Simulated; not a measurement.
A nudged elastic band was laid between two geometries of AlGaH₆O₂ (10 atoms, charge 0, multiplicity 1).

All numbers below come from an electronic-structure code, RKS B3LYP-D4/def2-SVP.

| Quantity | Value |
| --- | --- |
| movable images | 9 |
| climbing image | yes |
| spring | 5.0 eV/Å² |
| optimiser | quadratic models (default) |
| start path | through a guess of the saddle point |
| force threshold | 0.03 eV/Å |
| iteration limit | 60 |
| end points | relaxed |

First end point:

```xyz
10
Properties=species:S:1:pos:R:3
Ga -0.053 0.223 0.080
O -0.407 -0.944 1.490
H -1.302 -1.305 1.510
H 1.404 0.086 -0.488
H -1.321 0.768 -0.677
O 0.228 1.475 1.781
Al 0.966 2.925 2.383
H 1.159 3.055 3.943
H 1.348 3.980 1.281
H -0.043 0.654 2.270
```

Last end point:

```xyz
10
Properties=species:S:1:pos:R:3
Ga 0.092 0.524 0.075
O -0.395 -0.906 1.610
H -1.345 -1.070 1.713
H 1.373 -0.054 -0.614
H -1.318 0.786 -0.573
O 0.416 1.538 1.590
Al 0.952 2.992 2.288
H 0.958 3.080 3.871
H 1.417 4.204 1.376
H -0.172 -0.178 2.238
```

Task: What changes between the two ends?

Result: Bonds broken: O6–H10. Bonds formed: O2–H10.

Task: What energy profile does the band end with?

Result: The forces met the threshold. The highest image is number 4 of 0 to 10, 3.2 kcal/mol above the first end and 7.0 kcal/mol above the last; the last end lies 3.7 kcal/mol below the first. A vibrational analysis at the climbing image gives one clearly imaginary mode, 901i cm⁻¹: a first-order saddle point. The orbitals stay closed-shell, which can raise the energy where a bond breaks towards radicals; this wasn't checked here.

```json
{"image": "0", "path coordinate (Å)": "0.00", "energy (kcal/mol)": "0.0", "O6–H10 (Å)": "0.99", "O2–H10 (Å)": "1.82"}
{"image": "1", "path coordinate (Å)": "0.20", "energy (kcal/mol)": "0.0", "O6–H10 (Å)": "1.00", "O2–H10 (Å)": "1.78"}
{"image": "2", "path coordinate (Å)": "0.39", "energy (kcal/mol)": "0.3", "O6–H10 (Å)": "1.01", "O2–H10 (Å)": "1.67"}
{"image": "3", "path coordinate (Å)": "0.59", "energy (kcal/mol)": "1.6", "O6–H10 (Å)": "1.06", "O2–H10 (Å)": "1.48"}
{"image": "4", "path coordinate (Å)": "0.78", "energy (kcal/mol)": "3.2", "O6–H10 (Å)": "1.19", "O2–H10 (Å)": "1.26"}
{"image": "5", "path coordinate (Å)": "0.94", "energy (kcal/mol)": "1.5", "O6–H10 (Å)": "1.35", "O2–H10 (Å)": "1.12"}
{"image": "6", "path coordinate (Å)": "1.11", "energy (kcal/mol)": "-1.4", "O6–H10 (Å)": "1.53", "O2–H10 (Å)": "1.03"}
{"image": "7", "path coordinate (Å)": "1.27", "energy (kcal/mol)": "-2.9", "O6–H10 (Å)": "1.69", "O2–H10 (Å)": "1.00"}
{"image": "8", "path coordinate (Å)": "1.43", "energy (kcal/mol)": "-3.5", "O6–H10 (Å)": "1.82", "O2–H10 (Å)": "0.99"}
{"image": "9", "path coordinate (Å)": "1.59", "energy (kcal/mol)": "-3.7", "O6–H10 (Å)": "1.90", "O2–H10 (Å)": "0.99"}
{"image": "10", "path coordinate (Å)": "1.76", "energy (kcal/mol)": "-3.7", "O6–H10 (Å)": "1.93", "O2–H10 (Å)": "0.99"}
```

Task: What is the geometry of the highest image?

Result: 
```xyz
10
Properties=species:S:1:pos:R:3:forces:R:3
Ga -0.046 0.356 0.023 0.00 0.00 0.00
O -0.455 -0.728 1.621 -0.01 0.01 -0.01
H -1.382 -0.961 1.767 0.00 0.00 0.00
H 1.338 -0.058 -0.574 0.00 0.00 0.00
H -1.360 0.797 -0.708 0.00 0.00 0.00
O 0.254 1.467 1.661 0.03 0.01 0.02
Al 1.039 2.821 2.376 -0.02 -0.01 -0.02
H 1.220 2.822 3.945 -0.01 0.00 0.00
H 1.512 3.981 1.415 0.01 0.00 0.00
H -0.141 0.418 2.047 0.01 0.00 0.00
```

Task: What are the harmonic wavenumbers there?

Result: 901i, 81, 101, 133, 356, 422, 447, 501, 511, 559, 588, 627, 702, 741, 759, 821, 956, 1333, 1816, 1952, 1962, 1968, 1988, 3837 cm⁻¹.

Time of the run: 17 min on 2 threads of Arm Neoverse V1, with other jobs on the host, peak memory 0.29 GiB.
